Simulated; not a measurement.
Saddle point of CH₅ClOSi, singlet (CH₅ClOSi ([CH3][O][SiH2][Cl]) → CH₄OSi ([CH2]1[O][SiH2]1) + HCl; bonds formed: Si1–C4, Cl2–H5; bonds broken: Si1–Cl2, C4–H5), PBE0-D4/def2-TZVP structure:

Si1  (-0.910, -0.314, -0.021)
Cl2  (1.021, -1.990, 0.761)
O3  (-0.856, 1.262, -0.510)
C4  (0.532, 0.909, -0.216)
H5  (0.874, -0.535, 0.284)
H6  (-1.541, -0.498, 1.293)
H7  (-1.224, -1.253, -1.106)
H8  (1.165, 0.938, -1.102)
H9  (0.938, 1.480, 0.618)
(Å)

Energies are electronic, without zero-point energy. Barriers and step energies count from the start structure reached by relaxing down the imaginary mode; all methods use the PBE0-D4 structures, on which another method's saddle can fall below an end. Program: an electronic-structure code. Basis: def2-TZVPP, with def2-QZVPP for the basis limit. Cores are frozen in the correlated methods. B3LYP uses VWN-RPA correlation. Extrapolation: Hartree–Fock as exp(−7.88 √X), correlation as X^−2.97.

| method | barrier (kJ/mol) | step energy (kJ/mol) |
| --- | --- | --- |
| SPW92 | 282.0 | 270.2 |
| PBE-D4 | 294.5 | 261.8 |
| BLYP-D4 | 316.2 | 268.7 |
| r2SCAN-D4 | 317.1 | 280.4 |
| B97M-V | 335.0 | 281.6 |
| PBE0-D4 | 321.6 | 281.6 |
| B3LYP-D4 | ? | 285.0 |
| r2SCAN0-D4 | 335.6 | 293.4 |
| BHLYP-D4 | 369.9 | 308.4 |
| CAM-B3LYP-D4 | ? | 292.7 |
| wB97X-V | 344.8 | 289.5 |
| wB97M-V | 339.4 | 286.8 |
| B2PLYP | 343.6 | 286.2 |
| PBE-QIDH | 341.5 | 293.4 |
| RPA on PBE | ? | 274.7 |
| HF | 420.9 | 326.8 |
| MP2 | 341.5 | 287.6 |
| CCSD | 360.6 | 290.3 |
| CCSD(T) | 346.5 | 283.4 |

Question: Fill in the withheld barriers. (An estimate is asked for; the value comes from the calculation.)

Answer: The calculation gives: RPA on PBE 340.4; B3LYP-D4 337.3; CAM-B3LYP-D4 349.6 kJ/mol. Each is the energy of the saddle less that of the start structure, by the same method.

For comparison, the barrier by CCSD(T) at an estimated basis limit (MP2 extrapolated from triple and quadruple zeta, plus CCSD(T) − MP2 in triple zeta) is 343.5 kJ/mol.

The T1 diagnostic stays at or below 0.013.

Labels in which every atom is bracketed show which atoms are joined, not bond orders.

For scale, one of the runs: CCSD(T)/def2-TZVPP, 216 basis functions, launched by `dft run in.yaml --threads 4 --pin off --events-out ev --progress --plain --max-ram 9574MiB`. Time: 52 s of wall clock on 4 CPU threads of an Arm Neoverse V2; the host was shared. Peak host memory: 3.1 GiB.
